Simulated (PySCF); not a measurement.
CH6GeOSi.
Bonds: C1–O2, O2–Ge3, Ge3–Si4, C1–Si4. Hydrogens: H5, H6 on C1; H7, H8 on Ge3; H9, H10 on Si4.

Method: PySCF 2.14.0, PBE0-D3(BJ)/def2-SVP geometry optimisation, gas phase; density fitting, grid level 1; the optimiser is geomeTRIC in internal coordinates, started from a GFN2-xTB structure with every atom displaced at random (about 0.01 Å).

Step 0: E = -67551.0580 eV
```
atom  x, y, z in Å  |  force x, y, z in eV/Å
C1     -0.2487    1.1924   -0.1198   -0.146   1.420  -0.437
O2      1.1016    0.8235   -0.1793    0.540  -0.400   0.040
Ge3     1.1104   -0.9992    0.0252    1.826   0.396   0.013
Si4    -1.1367   -0.4518    0.1291   -0.787  -0.088   0.482
H5     -0.5293    1.7291   -1.0641   -0.146  -0.269   0.336
H6     -0.4064    1.9404    0.6895   -0.167  -0.205  -0.040
H7      2.0935   -1.2520    1.2044   -0.434  -0.217   0.139
H8      1.9350   -1.5203   -1.1708   -0.354  -0.301  -0.189
H9     -2.0132   -0.8791   -0.9665   -0.318  -0.231  -0.369
H10    -1.8469   -0.6075    1.4330   -0.015  -0.104   0.024
```

Step 1: E = -67551.2337 eV
```
atom  x, y, z in Å  |  force x, y, z in eV/Å
C1     -0.2371    1.2465   -0.1367    0.078  -0.114   0.044
O2      1.1518    0.9008   -0.2061   -0.156   0.120  -0.002
Ge3     1.2283   -0.9039   -0.0075   -0.111  -0.335   0.152
Si4    -1.1006   -0.4612    0.1352   -0.089  -0.011  -0.116
H5     -0.5707    1.7445   -1.0641    0.053   0.019  -0.058
H6     -0.4287    1.9516    0.6906    0.049   0.047   0.047
H7      1.9522   -1.3362    1.2920    0.083   0.136  -0.097
H8      1.8988   -1.5928   -1.2167   -0.011   0.098   0.022
H9     -2.0285   -0.9197   -0.9456    0.040   0.023  -0.031
H10    -1.8062   -0.6544    1.4395    0.064   0.016   0.039
```

**Question.** Estimate the geometry and energy of step 2. (The exact step hangs on the optimiser's Hessian estimate; all steps are aligned on step 1, rigid shifts and turns removed.)

**Answer.** E = -67551.2474 eV, largest force 0.096 eV/Å
```
atom  x, y, z in Å  |  force x, y, z in eV/Å
C1     -0.2406    1.2391   -0.1299    0.081  -0.023  -0.047
O2      1.1402    0.8820   -0.1938   -0.048   0.037   0.024
Ge3     1.2104   -0.9245    0.0190    0.047  -0.072   0.002
Si4    -1.1183   -0.4625    0.1259   -0.067   0.039   0.050
H5     -0.5530    1.7433   -1.0630   -0.021   0.013   0.002
H6     -0.4235    1.9490    0.6977   -0.014  -0.003   0.007
H7      2.0357   -1.3001    1.2678   -0.037   0.027   0.035
H8      1.8705   -1.5915   -1.2027   -0.014  -0.003  -0.065
H9     -2.0327   -0.9129   -0.9689    0.052  -0.013  -0.021
H10    -1.8294   -0.6466    1.4286    0.021  -0.002   0.014
```

The energy changes by -0.0137 eV. The first-order estimate −F·Δx gives -0.0312 eV and the mean of the old and new forces, exact on a quadratic surface, -0.0140 eV. The step makes an angle of 61° with the force vector and moves no atom by more than 0.094 Å.

What follows is the cost of the whole optimisation. The run took 29 s wall on Arm Neoverse V1, one thread, no GPU, on a shared host, and the process peaked at 0.45 GiB of memory.
